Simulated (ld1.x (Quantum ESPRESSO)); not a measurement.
## PBE TM dataset for zirconium (Zr), scalar-relativistic all-electron reference.

The input file (ld1.x (Quantum ESPRESSO) 7.5):

```
&input
   title='Zr', zed=40., rel=1, dft='PBE', iswitch=3,
   config='[Kr] 4d2 5s2 5p0',
   nld=3, rlderiv=3.00, eminld=-6.0, emaxld=5.0, deld=0.02
 /
 &inputp
   pseudotype=2, tm=.true., lloc=0,
   nlcc=.true., rcore=0.50,
   file_pseudopw='Zr.UPF', file_wfcaegen='ae.wfc', file_wfcncgen='nc.wfc', file_beta='beta', file_chi='chi'
 /
3
4P  2  1   6.00   0.00  1.75  1.75  0.0
4D  3  2   2.00   0.00  2.75  2.75  0.0
4S  1  0   2.00   0.00  1.10  1.10  0.0
 &test
   configts(1)='4s2 4p6 4d2 5s2 5p0'
 /
```

Command:

```bash
ld1.x < Zr.in > Zr.out
```

Resulting log (shortened: banner, matrices, multipoles, cross overlaps and the repeated all-electron block are left out):

```
Program LD1 v.7.5
     --------------------------- All-electron run ----------------------------

     Zr
     scalar relativistic calculation

     atomic number is 40.00
     dft =PBE   lsd =0 sic =0 latt =0  beta=0.20 tr2=1.0E-14
     Exchange-correlation= PBE
                           (   1   4   3   4   0   0   0)
     mesh =1225 r(mesh) = 100.59681 a.u. xmin = -7.00 dx = 0.01250
     1 Ry =  13.60569312 eV, c = 137.03599908

     n l     nl                  e(Ry)          e(Ha)          e(eV)
     1 0     1S 1( 2.00)     -1310.1237      -655.0619    -17825.1411
     2 0     2S 1( 2.00)      -181.5303       -90.7651     -2469.8452
     2 1     2P 1( 6.00)      -161.8775       -80.9388     -2202.4559
     3 0     3S 1( 2.00)       -29.7501       -14.8750      -404.7707
     3 1     3P 1( 6.00)       -23.3474       -11.6737      -317.6579
     4 0     4S 1( 2.00)        -4.0060        -2.0030       -54.5045
     4 1     4P 1( 6.00)        -2.3859        -1.1929       -32.4614
     3 2     3D 1(10.00)       -12.8408        -6.4204      -174.7080
     4 2     4D 1( 2.00)        -0.2645        -0.1323        -3.5989
     5 0     5S 1( 2.00)        -0.3263        -0.1631        -4.4392
     5 1     5P 1( 0.00)        -0.1080        -0.0540        -1.4693

     final scf error:  3.8E-15 reached in  25 iterations

     Etot =   -7197.066779 Ry,   -3598.533389 Ha,  -97921.081979 eV

     Ekin =    7400.180090 Ry,    3700.090045 Ha,  100684.579354 eV
     Encl =  -17329.433663 Ry,   -8664.716831 Ha, -235778.956414 eV
     Eh   =    2959.970718 Ry,    1479.985359 Ha,   40272.453242 eV
     Exc  =    -227.783923 Ry,    -113.891962 Ha,   -3099.158161 eV

     normalization and overlap integrals

     s(1S/1S) =  1.000000  <r> =   0.0371  <r2> =    0.0019  r(max) =   0.0241
     s(2S/2S) =  1.000000  <r> =   0.1626  <r2> =    0.0312  r(max) =   0.1368
     s(2P/2P) =  1.000000  <r> =   0.1417  <r2> =    0.0245  r(max) =   0.1093
     s(3S/3S) =  1.000000  <r> =   0.4585  <r2> =    0.2410  r(max) =   0.4060
     s(3P/3P) =  1.000000  <r> =   0.4621  <r2> =    0.2489  r(max) =   0.4010
     s(4S/4S) =  1.000000  <r> =   1.2129  <r2> =    1.6687  r(max) =   1.0764
     s(4P/4P) =  1.000000  <r> =   1.3687  <r2> =    2.1516  r(max) =   1.1748
     s(3D/3D) =  1.000000  <r> =   0.4525  <r2> =    0.2477  r(max) =   0.3495
     s(4D/4D) =  1.000000  <r> =   2.2977  <r2> =    6.6283  r(max) =   1.5859
     s(5S/5S) =  1.000000  <r> =   3.7281  <r2> =   15.8828  r(max) =   3.1538
     s(5P/5P) =  1.000000  <r> =   5.1644  <r2> =   31.0604  r(max) =   4.1521

     ------------------------ End of All-electron run ------------------------

     --------------------- Generating NC pseudopotential ---------------------

      Generating local pot.: lloc=0, matching radius rcloc =   1.1000

      Computing core charge for nlcc:

       r > 0.50 : true rho core
       r < 0.50 : rho core = a sin(br)/r    a= 101.81  b=   4.82

      Integrated core pseudo-charge :  19.19

      Wfc   4P  rcut= 1.753  Using Troullier-Martins method

      Wfc   4D  rcut= 2.749  Using Troullier-Martins method

     ------------------- End of pseudopotential generation -------------------

     Computing logarithmic derivative in   2.98139
     Computing logarithmic derivative in   2.98139
     Computing the partial wave expansion
       no projector for channel:   0
     R is outside the sphere for l=    1 j= 0.00
     R is outside the sphere for l=    2 j= 0.00

     ---------------------- Testing the pseudopotential ----------------------

     Zr
     scalar relativistic calculation

     atomic number is 40.00   valence charge is 12.00
     dft =PBE   lsd =0 sic =0 latt =0  beta=0.20 tr2=1.0E-14
     mesh =1225 r(mesh) = 100.59681 xmin = -7.00 dx = 0.01250

     n l     nl             e AE (Ry)        e PS (Ry)    De AE-PS (Ry)
     1 0     4S   1( 2.00)       -4.00601       -4.00607        0.00006
     2 1     4P   1( 6.00)       -2.38587       -2.38588        0.00001
     3 2     4D   1( 2.00)       -0.26451       -0.26452        0.00000
     2 0     5S   1( 2.00)       -0.32628       -0.32972        0.00344
     3 1     5P   1( 0.00)       -0.10799       -0.11268        0.00469

     eps = 4.9E-15  iter = 22

     Etot =   -7197.066779 Ry,   -3598.533389 Ha,  -97921.081979 eV
     Etotps =  -158.806653 Ry,     -79.403327 Ha,   -2160.674590 eV

     Ekin =      28.252304 Ry,      14.126152 Ha,     384.392176 eV
     Encl =    -180.992394 Ry,     -90.496197 Ha,   -2462.526977 eV
     Ehrt =      73.558560 Ry,      36.779280 Ha,    1000.815190 eV
     Ecxc =     -78.254377 Ry,     -39.127188 Ha,   -1064.705037 eV
     (Ecc =     -64.463362 Ry,     -32.231681 Ha,    -877.068718 eV)
     Epseu=      -1.370745 Ry,      -0.685373 Ha,     -18.649941 eV

     ---------------------- End of pseudopotential test ----------------------
```

ld1.x takes every shell without a wave as core, so the model core holds the 5s electrons as well and exchange and correlation see them twice. This cancels in the reference configuration, but the file is broken for other ones, and its errors say nothing about a proper core correction.

Generation and configuration tests took about 1.8 s on one core of a shared server CPU.

Transferability test of the new file with ld1.x, input:

```
&input
   title='Zr', zed=40., rel=1, dft='PBE', iswitch=2,
   config='[Kr] 4d2 5s2 5p0'
 /
 &test
   file_pseudo='Zr.UPF', nconf=8,
   configts(1)='4s2 4p6 4d2 5s2 5p0',
   configts(2)='4s2 4p6 4d2 5s1 5p0',
   configts(3)='4s2 4p6 4d2 5s0 5p0',
   configts(4)='4s2 4p6 4d1 5s0 5p0',
   configts(5)='4s2 4p6 4d1 5s2 5p1',
   configts(6)='4s2 4p6 4d2 5s1.5 5p0',
   configts(7)='4s2 4p6 4d2 5s0 5p2',
   configts(8)='4s2 4p6 4d1 5s2 5p0'
 /
```

```bash
ld1.x < Zr.test.in > Zr.test.out
```

Pseudopotential blocks of its output, shortened (energy terms left out):

```
     ---------------------- Testing the pseudopotential ----------------------

     n l     nl             e AE (Ry)        e PS (Ry)    De AE-PS (Ry)
     1 0     4S   1( 2.00)       -4.00601       -4.00607        0.00006
     2 1     4P   1( 6.00)       -2.38587       -2.38588        0.00001
     3 2     4D   1( 2.00)       -0.26451       -0.26452        0.00000
     2 0     5S   1( 2.00)       -0.32628       -0.32972        0.00344
     3 1     5P   1( 0.00)       -0.10799       -0.11268        0.00469

     eps = 5.4E-15  iter = 22

     Etot =   -7197.066779 Ry,   -3598.533389 Ha,  -97921.081979 eV
     Etotps =  -158.806653 Ry,     -79.403327 Ha,   -2160.674592 eV

     ---------------------- End of pseudopotential test ----------------------

          ---------------------- Testing the pseudopotential ----------------------

     n l     nl             e AE (Ry)        e PS (Ry)    De AE-PS (Ry)
     1 0     4S   1( 2.00)       -4.49658       -4.51037        0.01379  !
     2 1     4P   1( 6.00)       -2.87681       -2.88987        0.01306  !
     3 2     4D   1( 2.00)       -0.73368       -0.74756        0.01388  !
     2 0     5S   1( 1.00)       -0.73090       -0.75687        0.02597  !
     3 1     5P   1( 0.00)       -0.46021       -0.49223        0.03202  !

     eps = 9.1E-15  iter = 19

     Etot =   -7196.542213 Ry,   -3598.271106 Ha,  -97913.944892 eV
     Etotps =  -158.268102 Ry,     -79.134051 Ha,   -2153.347228 eV
     dEtot_ae =       0.524566 Ry
     dEtot_ps =       0.538551 Ry,   Delta E=      -0.013985 Ry

     ---------------------- End of pseudopotential test ----------------------

          ---------------------- Testing the pseudopotential ----------------------

     n l     nl             e AE (Ry)        e PS (Ry)    De AE-PS (Ry)
     1 0     4S   1( 2.00)       -5.07046       -5.09542        0.02496  !
     2 1     4P   1( 6.00)       -3.44852       -3.47268        0.02416  !
     3 2     4D   1( 2.00)       -1.27152       -1.29907        0.02755  !
     2 0     5S   1( 0.00)       -1.17881       -1.23115        0.05234  !
     3 1     5P   1( 0.00)       -0.85757       -0.92656        0.06899  !

     eps = 1.5E-15  iter = 14

     Etot =   -7195.591120 Ry,   -3597.795560 Ha,  -97901.004620 eV
     Etotps =  -157.277296 Ry,     -78.638648 Ha,   -2139.866621 eV
     dEtot_ae =       1.475659 Ry
     dEtot_ps =       1.529358 Ry,   Delta E=      -0.053699 Ry

     ---------------------- End of pseudopotential test ----------------------

          ---------------------- Testing the pseudopotential ----------------------

     n l     nl             e AE (Ry)        e PS (Ry)    De AE-PS (Ry)
     1 0     4S   1( 2.00)       -5.99378       -6.00774        0.01396  !
     2 1     4P   1( 6.00)       -4.34899       -4.36476        0.01577  !
     3 2     4D   1( 1.00)       -2.07285       -2.09440        0.02154  !
     2 0     5S   1( 0.00)       -1.78561       -1.84779        0.06217  !
     3 1     5P   1( 0.00)       -1.39421       -1.49350        0.09929  !

     eps = 4.0E-15  iter = 10

     Etot =   -7193.928092 Ry,   -3596.964046 Ha,  -97878.377969 eV
     Etotps =  -155.589081 Ry,     -77.794540 Ha,   -2116.897288 eV
     dEtot_ae =       3.138687 Ry
     dEtot_ps =       3.217573 Ry,   Delta E=      -0.078886 Ry

     ---------------------- End of pseudopotential test ----------------------

          ---------------------- Testing the pseudopotential ----------------------

     n l     nl             e AE (Ry)        e PS (Ry)    De AE-PS (Ry)
     1 0     4S   1( 2.00)       -4.29434       -4.27326       -0.02108  !
     2 1     4P   1( 6.00)       -2.65953       -2.64086       -0.01867  !
     3 2     4D   1( 1.00)       -0.46545       -0.45269       -0.01276  !
     2 0     5S   1( 2.00)       -0.43155       -0.42630       -0.00525  !
     3 1     5P   1( 1.00)       -0.17665       -0.17492       -0.00173

     eps = 8.8E-15  iter = 19

     Etot =   -7196.846042 Ry,   -3598.423021 Ha,  -97918.078696 eV
     Etotps =  -158.593344 Ry,     -79.296672 Ha,   -2157.772369 eV
     dEtot_ae =       0.220737 Ry
     dEtot_ps =       0.213309 Ry,   Delta E=       0.007428 Ry

     ---------------------- End of pseudopotential test ----------------------

          ---------------------- Testing the pseudopotential ----------------------

     n l     nl             e AE (Ry)        e PS (Ry)    De AE-PS (Ry)
     1 0     4S   1( 2.00)       -4.23991       -4.24675        0.00684  !
     2 1     4P   1( 6.00)       -2.62019       -2.62661        0.00643  !
     3 2     4D   1( 2.00)       -0.48960       -0.49619        0.00660  !
     2 0     5S   1( 1.50)       -0.52268       -0.53618        0.01350  !
     3 1     5P   1( 0.00)       -0.27730       -0.29400        0.01670  !

     eps = 4.5E-15  iter = 20

     Etot =   -7196.855127 Ry,   -3598.427563 Ha,  -97918.202303 eV
     Etotps =  -158.590833 Ry,     -79.295416 Ha,   -2157.738206 eV
     dEtot_ae =       0.211652 Ry
     dEtot_ps =       0.215820 Ry,   Delta E=      -0.004168 Ry

     ---------------------- End of pseudopotential test ----------------------

          ---------------------- Testing the pseudopotential ----------------------

     n l     nl             e AE (Ry)        e PS (Ry)    De AE-PS (Ry)
     1 0     4S   1( 2.00)       -4.18159       -4.16133       -0.02025  !
     2 1     4P   1( 6.00)       -2.56038       -2.54111       -0.01927  !
     3 2     4D   1( 2.00)       -0.41200       -0.39953       -0.01247  !
     2 0     5S   1( 0.00)       -0.42378       -0.42161       -0.00217
     3 1     5P   1( 2.00)       -0.18633       -0.18288       -0.00345

     eps = 9.4E-15  iter = 22

     Etot =   -7196.610065 Ry,   -3598.305033 Ha,  -97914.868074 eV
     Etotps =  -158.349710 Ry,     -79.174855 Ha,   -2154.457554 eV
     dEtot_ae =       0.456714 Ry
     dEtot_ps =       0.456944 Ry,   Delta E=      -0.000230 Ry

     ---------------------- End of pseudopotential test ----------------------

          ---------------------- Testing the pseudopotential ----------------------

     n l     nl             e AE (Ry)        e PS (Ry)    De AE-PS (Ry)
     1 0     4S   1( 2.00)       -4.72646       -4.72553       -0.00093
     2 1     4P   1( 6.00)       -3.09150       -3.09182        0.00031
     3 2     4D   1( 1.00)       -0.88850       -0.89147        0.00297
     2 0     5S   1( 2.00)       -0.81192       -0.82647        0.01455  !
     3 1     5P   1( 0.00)       -0.51719       -0.54082        0.02363  !

     eps = 3.7E-15  iter = 16

     Etot =   -7196.503510 Ry,   -3598.251755 Ha,  -97913.418318 eV
     Etotps =  -158.241277 Ry,     -79.120638 Ha,   -2152.982249 eV
     dEtot_ae =       0.563269 Ry
     dEtot_ps =       0.565377 Ry,   Delta E=      -0.002108 Ry

     ---------------------- End of pseudopotential test ----------------------
```
